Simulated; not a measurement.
Starting geometry of a relaxation: InCl(OH)2, start shape: trigonal planar.

```xyz
6

In     0.3553     0.0000     0.2930
Cl     2.7981     0.0000     0.2930
O     -0.6859     1.8034     0.2930
H     -0.8909     2.1584    -0.5861
O     -0.6859    -1.8034     0.2930
H     -0.8909    -2.1584    -0.5861
```
Charge 0, spin multiplicity 1.

What does the optimisation end at, by B3LYP (VWN5)-D3(BJ)/def2-TZVP with def2 ECPs, restricted?

After 15 energy evaluations the energy has fallen by 51.4 kJ/mol and the intended bonds are there, in a shape that is trigonal planar. The end point (C2v): minimum.

Final distances In1–Cl2 2.347 Å, In1–O3 1.976 Å, In1–O5 1.976 Å; angles at In1 120, 120, 121°.

Bonds are judged by distance (1.2 times the sum of covalent radii, 1.32 for bridging hydrogen, 1.5 where pieces are held stiffly; atoms across a flat four-ring of two O, N, S or halogen bridges, and doubly bridged s-block atoms, are not joined).
